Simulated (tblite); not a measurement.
Species: C6H7N2 (doublet state).
Numbering: `[H]/[C:1]=[CH:2]\[C@@H:3]([NH2:4])/[CH:5]=[CH:6]/[C:7]#[N:8]` (hydrogens: H9 on C1; H10 on C2; H11 on C3; H12, H13 on N4; H14 on C5; H15 on C6)
Bond orders are those of one Lewis drawing.

Computed with GFN2-xTB (tblite), gas phase: L-BFGS steps from a force-field or distance-geometry start until the largest atomic force falls under 0.01 eV/Å.

At the end of the run (lengths in Å): C2–C3 1.594, C1=C2 1.278, C1–H9 1.065, N4–H12 1.013, N4–H13 1.012, C6–C7 1.403, C3–N4 1.429, C2–C3–C5 104.8°, N4–C3–C5 112.6°, C1–C2–C3 124.4°, C5–C6–C7 122.2°, C1–C2–C3–N4 117°, C2–C3–C5–C6 94°, C3–C5–C6–C7 -176°, H11–C3–C5–C6 -22°, H14–C5–C3–C2 -81°.

Problem. These geometries were met on the way; a selection of coordinates is given. Order them by energy above the end point, lowest first.
A. C2–C3 1.595, C1=C2 1.275, C1–H9 1.073, N4–H12 1.009, N4–H13 1.009, C6–C7 1.398, C3–N4 1.432, C2–C3–C5 110.4°, N4–C3–C5 109.1°, C1–C2–C3 119.0°, C5–C6–C7 120.2°, C1–C2–C3–N4 92°, C2–C3–C5–C6 66°, C3–C5–C6–C7 180°, H11–C3–C5–C6 -51°, H14–C5–C3–C2 -113°
B. C2–C3 1.598, C1=C2 1.252, C1–H9 1.064, N4–H12 1.000, N4–H13 1.001, C6–C7 1.388, C3–N4 1.433, C2–C3–C5 110.6°, N4–C3–C5 108.0°, C1–C2–C3 119.8°, C5–C6–C7 119.2°, C1–C2–C3–N4 93°, C2–C3–C5–C6 67°, C3–C5–C6–C7 179°, H11–C3–C5–C6 -50°, H14–C5–C3–C2 -114°
C. C2–C3 1.589, C1=C2 1.278, C1–H9 1.067, N4–H12 1.013, N4–H13 1.013, C6–C7 1.403, C3–N4 1.437, C2–C3–C5 109.9°, N4–C3–C5 112.3°, C1–C2–C3 123.4°, C5–C6–C7 119.4°, C1–C2–C3–N4 92°, C2–C3–C5–C6 65°, C3–C5–C6–C7 179°, H11–C3–C5–C6 -51°, H14–C5–C3–C2 -114°
D. C2–C3 1.488, C1=C2 1.329, C1–H9 1.105, N4–H12 1.052, N4–H13 1.048, C6–C7 1.440, C3–N4 1.460, C2–C3–C5 113.0°, N4–C3–C5 105.2°, C1–C2–C3 123.6°, C5–C6–C7 118.1°, C1–C2–C3–N4 93°, C2–C3–C5–C6 68°, C3–C5–C6–C7 180°, H11–C3–C5–C6 -55°, H14–C5–C3–C2 -111°
E. C2–C3 1.598, C1=C2 1.279, C1–H9 1.065, N4–H12 1.013, N4–H13 1.012, C6–C7 1.402, C3–N4 1.432, C2–C3–C5 108.9°, N4–C3–C5 110.8°, C1–C2–C3 125.3°, C5–C6–C7 121.3°, C1–C2–C3–N4 93°, C2–C3–C5–C6 66°, C3–C5–C6–C7 180°, H11–C3–C5–C6 -51°, H14–C5–C3–C2 -111°

Solution. E (0.064 eV), C (0.107 eV), A (0.180 eV), B (0.312 eV), D (0.616 eV).

```tsv
step	E above end (eV)	rms distance from the end, all atoms (Å)	largest force (eV/Å)	rms shift of all bonds from the end (Å)
24	0.064	0.377	0.182	0.002
14	0.107	0.421	0.235	0.003
6	0.180	0.449	0.648	0.004
2	0.312	0.454	2.679	0.012
0	0.616	0.459	3.778	0.040
```

Rows stand in the order of the answer.

Time and hardware: the GFN2-xTB geometry optimisation behind this (15 atoms in its input) took 0.41 s (wall time) on one thread of Arm Neoverse V2, with a peak memory of 0.18 GiB. The host was shared with other jobs, which can slow a run.
